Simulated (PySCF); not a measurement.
Compound: C8H5O3 (charge -1).
Geometry (PBE0-D3(BJ)/def2-SVP, Å), atoms numbered from 1 in this order:
```
atom  x, y, z in Å
O1     3.488    1.322    0.410
C2     2.867    0.346    0.047
C3     1.413    0.233   -0.074
C4     0.846   -0.973   -0.517
C5    -0.532   -1.093   -0.642
C6    -1.369   -0.015   -0.333
C7    -2.907   -0.152   -0.488
O8    -3.292   -1.277   -0.856
O9    -3.549    0.880   -0.224
C10   -0.801    1.188    0.112
C11    0.574    1.316    0.243
H12    3.415   -0.595   -0.239
H13    1.507   -1.812   -0.762
H14   -1.028   -2.007   -0.979
H15   -1.501    1.996    0.338
H16    1.039    2.244    0.588
```

Linear response at CAM-B3LYP/def2-SVPD (PySCF, frozen core in the response, non-relativistic). The geometry's basis has no diffuse functions, a weakness for an anion.

Static isotropic polarisability: 114.61 au (16.98 Å³), principal values 62.4, 115.6, 165.9 au.

Task: What is the polarisability at 1064 nm and at the sodium D line?

Result: 116.61 au at 1064 nm (+1.7 %), 121.80 au at 589.3 nm (+6.3 %). The rise at 589.3 nm is 3.59 times that at 1064 nm; a pure ω² law gives 3.26. The lowest singlet lies at 343 nm, shorter than both wavelengths.

Task: What is the isotropic C6 coefficient between two such ions, C6 = (3/π)∫α(iω)² dω?

Result: 4567 au (Eh·bohr⁶) by a ten-point quadrature over imaginary frequencies, which is 2730 eV·Å⁶ or 263 J·nm⁶/mol.

Task: Which effective excitation energy ω̄ makes London's formula C6 = (3/4)α²ω̄ exact here?

Result: ω̄ = 4·C6/(3α²) = 0.464 Eh = 12.6 eV. A one-pole form α(ω) = α/(1 − ω²/ω̄²) fitted to the 1064 nm value gives 8.9 eV.

Task: How anisotropic is the static polarisability, by Δα² = ½[(α1 − α2)² + (α2 − α3)² + (α3 − α1)²]?

Result: Δα = 89.7 au, or 0.78 of the isotropic value.

Task: How many electrons N does the Slater–Kirkwood formula C6 = (3/4)·√N·α^(3/2) need to give this C6?

Result: N = (4·C6/3)²/α³ = 24.6; the species has 78 electrons in all.

Task: The lowest 6 singlets have (eV, f): 3.61, 0.000; 3.63, 0.000; 4.07, 0.000; 4.23, 0.002; 4.74, 0.043; 4.84, 0.404. What share of the static polarisability do they carry in the sum over states α = Σ f/ω²?

Result: 14.30 au, 12.5 % of α; the largest term, 12.74 au, is that of the state at 4.84 eV. Their oscillator strengths add up to 0.45. Higher states carry the rest.

Task: What molar refraction at the D line follows from R = (4π/3)·N_A·α′, with α′ the polarisability volume?

Result: α′ = 18.05 Å³ gives R = 45.53 cm³/mol, for isolated, non-vibrating species.

Task: What three-body coefficient follows from the one-pole estimate C9 = (3/4)·α·C6?

Result: 393000 au. This is an estimate from the two numbers above, not a computed integral.

On one thread, x86-64 server, on a shared host, this took 66 s. This is the whole response run at CAM-B3LYP/def2-SVPD, SCF included.

One conformer stands for the species.
